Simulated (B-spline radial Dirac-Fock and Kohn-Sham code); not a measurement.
Elastic and transport cross sections of polonium for electrons

These are calculated numbers from an atomic code on a B-spline grid; the model is relativistic (Dirac) partial waves in the static field of the Dirac-Fock atom with Furness-McCarthy exchange, without polarisation or absorption potentials. Below a few hundred eV the neglected polarisation potential matters, most of all at small angles. σ_tr1 and σ_tr2 weight the cross section with 1 − P₁ and 1 − P₂ of cos θ; "backward" is the share scattered beyond 90°.

```
energy (eV)  σ (a₀²)  σ_tr1 (a₀²)  σ_tr2 (a₀²)  σ/σ_tr1  backward (%)
         50     32.5         26.0         23.0     1.25            42
       65.1     29.8         19.2         20.5     1.55            32
       66.9     29.8         18.6         20.3     1.60            31
       67.9     29.8         18.2         20.1     1.63            30
       70.4     29.8         17.5         19.8     1.71            28
       73.5     29.9         16.6         19.5     1.80            26
        100     31.2         11.2         16.9     2.78            13
        109     31.5         10.1         16.0     3.13            10
        121     31.6         8.78         14.7     3.60           7.8
        138     31.3         7.40         13.1     4.23           5.5
        148     30.9         6.78         12.2     4.56           4.7
        200        ?            ?            ?        ?             ?
        273     23.7         4.21         7.13     5.63           5.0
        300     22.5         4.12         6.76     5.45           5.9
        334     21.1         4.05         6.39     5.20           6.9
        358     20.2         4.01         6.15     5.04           7.5
```

Question: Fill in the row for 200 eV.

Answer: σ = 27.9 a₀², σ_tr1 = 4.94 a₀², σ_tr2 = 8.97 a₀², σ/σ_tr1 = 5.65, backward 3.4 %. The ratio σ/σ_tr1 is roughly the number of elastic collisions that randomise the direction.
